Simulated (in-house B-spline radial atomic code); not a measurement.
Successive ionisation energies of thorium; each step leads to the configuration of the next row (after the last: [Kr] 4d10 4f5/2(1)). Dirac energy differences include first-order Breit, QED and recoil terms. NIST's values go from ground level to ground level; the uncertainty of those that are theory runs from under 0.1 % in few-electron ions to several per cent in heavy many-electron ones. Computed with a B-spline radial code for spherical atoms: Dirac-Hartree-Fock, jj configuration that fills j = l - 1/2 first, finite nuclei.

A number in brackets counts the electrons of a j subshell.

```json
{"ion": "Th31+", "configuration": "[Kr] 4d10 4f5/2(6) 4f7/2(7)", "ionisation energy (eV)": "1213.2", "tabulated value (eV)": "1160", "tabulated kind": "tabulated theory", "computed minus tabulated (eV)": "53.2", "highest orbital": "4f7/2", "largest mean radius (bohr)": "0.3631"}
{"ion": "Th32+", "configuration": "[Kr] 4d10 4f5/2(6) 4f7/2(6)", "ionisation energy (eV)": "?", "tabulated value (eV)": "?", "tabulated kind": "tabulated theory", "computed minus tabulated (eV)": "?", "highest orbital": "?", "largest mean radius (bohr)": "?"}
{"ion": "Th33+", "configuration": "[Kr] 4d10 4f5/2(6) 4f7/2(5)", "ionisation energy (eV)": "1336.7", "tabulated value (eV)": "1310", "tabulated kind": "tabulated theory", "computed minus tabulated (eV)": "26.7", "highest orbital": "4f7/2", "largest mean radius (bohr)": "0.35845"}
{"ion": "Th34+", "configuration": "[Kr] 4d10 4f5/2(6) 4f7/2(4)", "ionisation energy (eV)": "1400.0", "tabulated value (eV)": "1380", "tabulated kind": "tabulated theory", "computed minus tabulated (eV)": "20.0", "highest orbital": "4f7/2", "largest mean radius (bohr)": "0.35614"}
{"ion": "Th35+", "configuration": "[Kr] 4d10 4f5/2(6) 4f7/2(3)", "ionisation energy (eV)": "1464.4", "tabulated value (eV)": "1460", "tabulated kind": "tabulated theory", "computed minus tabulated (eV)": "4.4", "highest orbital": "4f7/2", "largest mean radius (bohr)": "0.35384"}
{"ion": "Th36+", "configuration": "[Kr] 4d10 4f5/2(6) 4f7/2(2)", "ionisation energy (eV)": "?", "tabulated value (eV)": "?", "tabulated kind": "tabulated theory", "computed minus tabulated (eV)": "?", "highest orbital": "?", "largest mean radius (bohr)": "?"}
{"ion": "Th37+", "configuration": "[Kr] 4d10 4f5/2(6) 4f7/2(1)", "ionisation energy (eV)": "1596.4", "tabulated value (eV)": "1600", "tabulated kind": "tabulated theory", "computed minus tabulated (eV)": "-3.6", "highest orbital": "4f7/2", "largest mean radius (bohr)": "0.34929"}
{"ion": "Th38+", "configuration": "[Kr] 4d10 4f5/2(6)", "ionisation energy (eV)": "1683.3", "tabulated value (eV)": "1680", "tabulated kind": "tabulated theory", "computed minus tabulated (eV)": "3.3", "highest orbital": "4f5/2", "largest mean radius (bohr)": "0.34703"}
{"ion": "Th39+", "configuration": "[Kr] 4d10 4f5/2(5)", "ionisation energy (eV)": "?", "tabulated value (eV)": "?", "tabulated kind": "tabulated theory", "computed minus tabulated (eV)": "?", "highest orbital": "?", "largest mean radius (bohr)": "?"}
{"ion": "Th40+", "configuration": "[Kr] 4d10 4f5/2(4)", "ionisation energy (eV)": "1822.2", "tabulated value (eV)": "1830", "tabulated kind": "tabulated theory", "computed minus tabulated (eV)": "-7.8", "highest orbital": "4f5/2", "largest mean radius (bohr)": "0.34254"}
{"ion": "Th41+", "configuration": "[Kr] 4d10 4f5/2(3)", "ionisation energy (eV)": "1893.2", "tabulated value (eV)": "1910", "tabulated kind": "tabulated theory", "computed minus tabulated (eV)": "-16.8", "highest orbital": "4f5/2", "largest mean radius (bohr)": "0.34074"}
{"ion": "Th42+", "configuration": "[Kr] 4d10 4f5/2(2)", "ionisation energy (eV)": "1965.2", "tabulated value (eV)": "1980", "tabulated kind": "tabulated theory", "computed minus tabulated (eV)": "-14.8", "highest orbital": "4f5/2", "largest mean radius (bohr)": "0.33894"}
```

Task: Fill in the row of Th32+.

Result: ionisation energy (eV): 1274.4; tabulated value (eV): 1240; computed minus tabulated (eV): 34.4; highest orbital: 4f7/2; largest mean radius (bohr): 0.36077.

Task: Fill in the row of Th36+.

Result: ionisation energy (eV): 1529.9; tabulated value (eV): 1530; computed minus tabulated (eV): -0.1; highest orbital: 4f7/2; largest mean radius (bohr): 0.35156.

Task: Fill in the row of Th39+.

Result: ionisation energy (eV): 1752.3; tabulated value (eV): 1760; computed minus tabulated (eV): -7.7; highest orbital: 4f5/2; largest mean radius (bohr): 0.34461.

Cost: 13 timed runs behind this needed 0.45 to 0.98 s of wall time each (median 0.77 s), on one thread (processor not recorded).
